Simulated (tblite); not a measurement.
C4H10N2Si.
Structure used (GFN2-xTB), in Å, numbered top down from 1:
```
atom  x, y, z in Å
C1    -1.6359   -0.9204   -0.7241
C2    -1.0261   -0.6329    0.6507
N3    -0.7274    0.7578    0.9307
C4     0.2752    1.3790    0.0800
Si5    2.0066    0.6110    0.3284
C6     2.1070   -0.9489   -0.7006
N7     2.1541   -1.8995   -1.3392
H8    -1.9085   -1.9697   -0.7933
H9    -2.5304   -0.3177   -0.8777
H10   -0.9254   -0.7050   -1.5189
H11   -0.0991   -1.2047    0.7601
H12   -1.7193   -0.9650    1.4297
H13   -1.5879    1.2975    0.8919
H14    0.3282    2.4307    0.3754
H15    0.0021    1.3723   -0.9882
H16    2.2480    0.2309    1.7184
H17    3.0320    1.4966   -0.2332
```

Level: GFN2-xTB in tblite, geometry and Hessian alike; calculated harmonic values, unscaled, isolated species. This tight-binding method is rough: wavenumbers can miss measured ones by several per cent, in bad cases by 10 to 20. Modes of hydrogen on silicon can be 10 to 20 % off. One conformer, not necessarily the lowest.

Harmonic wavenumbers (cm⁻¹): 45.3, 52.2, 101.1, 153.3, 205.8, 245.3, 266.8, 331.4, 363.4, 442.1, 502.5, 576.6, 610.9, 658.8, 708.1, 744.8, 784.0, 830.4, 847.5, 924.3, 1025.4, 1073.3, 1118.1, 1181.4, 1212.2, 1249.7, 1304.9, 1330.7, 1405.4, 1411.0, 1473.4, 1476.5, 1495.5, 1508.3, 2239.0, 2286.2, 2348.2, 2814.2, 2943.3, 2952.6, 2954.5, 3015.4, 3037.2, 3049.9, 3341.2.

A = 2583, B = 1643, C = 1123 MHz; mass 114.061 u (most abundant isotopes); point group C1, symmetry number 1.

Q: What is the zero-point energy?

A: Half the sum of the wavenumbers: 29321 cm⁻¹ = 83.83 kcal/mol.

Q: What is S at 350 K and 1 bar for an ideal gas of classical rigid rotors and harmonic oscillators?

A: Translation 40.93, rotation 29.08, vibration 32.96: S = 103.0 cal/(mol K).

Q: And Cp and H(350 K) − H(0)?

A: Cp = 40.44 cal/(mol K), of which vibrations give 32.50 (their classical limit is 45 R = 89.4); H(350 K) − H(0) = 8.68 kcal/mol without the zero-point energy, 5.90 from vibrations.

Q: How do the functions run with temperature in this model?

A: 
```json
{"T (K)": "150", "S (cal/(mol K))": "77.1", "Cp (cal/(mol K))": "22.8", "H − H(0) (kcal/mol)": "2.33", "G − H(0) (kcal/mol)": "-9.24", "ln q(vib)": "3.15"}
{"T (K)": "250", "S (cal/(mol K))": "90.9", "Cp (cal/(mol K))": "31.8", "H − H(0) (kcal/mol)": "5.06", "G − H(0) (kcal/mol)": "-17.66", "ln q(vib)": "5.66"}
{"T (K)": "298.15", "S (cal/(mol K))": "96.8", "Cp (cal/(mol K))": "36.1", "H − H(0) (kcal/mol)": "6.70", "G − H(0) (kcal/mol)": "-22.18", "ln q(vib)": "6.84"}
{"T (K)": "400", "S (cal/(mol K))": "108.6", "Cp (cal/(mol K))": "44.4", "H − H(0) (kcal/mol)": "10.80", "G − H(0) (kcal/mol)": "-32.65", "ln q(vib)": "9.31"}
{"T (K)": "600", "S (cal/(mol K))": "129.2", "Cp (cal/(mol K))": "57.3", "H − H(0) (kcal/mol)": "21.04", "G − H(0) (kcal/mol)": "-56.49", "ln q(vib)": "13.99"}
{"T (K)": "900", "S (cal/(mol K))": "155.1", "Cp (cal/(mol K))": "70.1", "H − H(0) (kcal/mol)": "40.30", "G − H(0) (kcal/mol)": "-99.26", "ln q(vib)": "20.49"}
```

q(vib) and H(0) count from the zero-point level.

Q: Blend soft modes into free rotors: weight 1/[1 + (100 cm⁻¹/ν̃)⁴] for the oscillator and the rest for a rotor with moment μB/(μ + B), μ = h/(8π²ν), B = 10⁻⁴⁴ kg m². What vibrational entropy results?

A: 29.79 cal/(mol K) in place of 32.96, which changes −T·S at 350 K by +1.11 kcal/mol.

Hindered rotation and anharmonicity are outside this model. Other conformers, if any are populated, would add a mixing term that is left out. The structure is chiral; the term R ln 2 for an equal mix with its mirror image is left out.

Time: 0.86 s of wall time. Hardware: Arm Neoverse N1, one thread (shared host). This covers the Hessian and the dipole derivatives.
